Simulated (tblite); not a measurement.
C8H8ClP.
Geometry (GFN2-xTB, Å), atoms numbered from 1 in this order:
```
atom  x, y, z in Å
Cl1    3.143   -1.569    1.694
C2     2.312   -0.406    0.704
C3     0.949   -0.546    0.563
C4     0.163    0.315   -0.200
C5    -1.296    0.111   -0.311
C6    -1.895   -1.274   -0.342
C7    -2.106   -0.407    0.851
C8     0.739    1.389   -0.877
C9     2.081    1.691   -0.856
P10    3.320    0.824   -0.008
H11    0.478   -1.371    1.078
H12   -1.782    0.851   -0.935
H13   -2.725   -1.445   -1.010
H14   -1.224   -2.115   -0.262
H15   -1.583   -0.643    1.765
H16   -3.084    0.022    1.010
H17    0.084    2.028   -1.456
H18    2.417    2.552   -1.420
```

Computed with GFN2-xTB (tblite): harmonic, unscaled wavenumbers at the GFN2-xTB geometry, gas phase. Errors from tens to a few hundred cm⁻¹ against measured bands are possible. One conformer, not necessarily the lowest.

Harmonic wavenumbers (cm⁻¹): 61.0, 118.7, 136.9, 142.0, 257.1, 294.9, 306.9, 356.5, 390.1, 465.3, 478.5, 580.8, 605.3, 731.7, 787.6, 802.2, 829.2, 861.6, 866.2, 873.7, 908.7, 950.4, 952.7, 1013.1, 1055.1, 1066.9, 1069.9, 1096.2, 1155.2, 1193.4, 1201.7, 1246.6, 1283.9, 1352.4, 1370.0, 1400.6, 1440.1, 1473.9, 1493.1, 1558.7, 3039.4, 3045.0, 3052.0, 3071.3, 3091.5, 3091.9, 3096.7, 3113.5.

A = 1539, B = 692.8, C = 496.3 MHz; mass 170.005 u (most abundant isotopes); point group Cs, symmetry number 1.

Question: What is the zero-point energy?

Answer: ½Σν̃ = 29415 cm⁻¹ = 351.88 kJ/mol.

Question: Entropy at 500 K, 1 bar (ideal gas, RRHO, classical rotation)?

Answer: Translation 183.65, rotation 135.26, vibration 187.05: S = 506.0 J/(mol K).

Question: And Cp and H(500 K) − H(0)?

Answer: Cp = 237.32 J/(mol K), of which vibrations give 204.06 (their classical limit is 48 R = 399.1); H(500 K) − H(0) = 67.43 kJ/mol without the zero-point energy, 50.80 from vibrations.

Question: Which modes carry the vibrational entropy at 500 K?

Answer: 61.0 cm⁻¹: 22.79; 118.7 cm⁻¹: 17.29; 136.9 cm⁻¹: 16.11; 142.0 cm⁻¹: 15.81; 257.1 cm⁻¹: 11.01; 294.9 cm⁻¹: 9.92 J/(mol K); the other 42 give 94.11 together.

Question: Blend soft modes into free rotors: weight 1/[1 + (100 cm⁻¹/ν̃)⁴] for the oscillator and the rest for a rotor with moment μB/(μ + B), μ = h/(8π²ν), B = 10⁻⁴⁴ kg m². What vibrational entropy results?

Answer: 178.54 J/(mol K) in place of 187.05, which changes −T·S at 500 K by +4.26 kJ/mol.

Question: What must be added to the electronic energy to get the Gibbs energy at 500 K and 1 bar?

Answer: ZPE + [H(500 K) − H(0)] − T·S = 351.88 + 67.43 − 252.98 = 166.33 kJ/mol.

Hindered rotation and anharmonicity are outside this model. Other conformers, if any are populated, would add a mixing term that is left out.

Cost: the GFN2-xTB harmonic vibrations run behind this (18 atoms in its input) took 1.7 s of wall time on one thread of Intel Xeon Platinum 8488C. The host was shared with other jobs.
